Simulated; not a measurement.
The gradient vanishes at this geometry of [BClH]+ (point group C∞v).

```xyz
3

B     -0.1536    -0.0084    -0.0036
Cl     1.4890     0.0804     0.0365
H     -1.3353    -0.0720    -0.0328
```
Charge +1, spin multiplicity 1.

Problem. Minimum or saddle, according to PBE/6-31G, unrestricted as run?

Solution. Minimum. Harmonic wavenumbers (cm⁻¹): 603, 603, 1041, 2816. No other multiplicity that converged ends lower. At this point <S²> = 0.00.
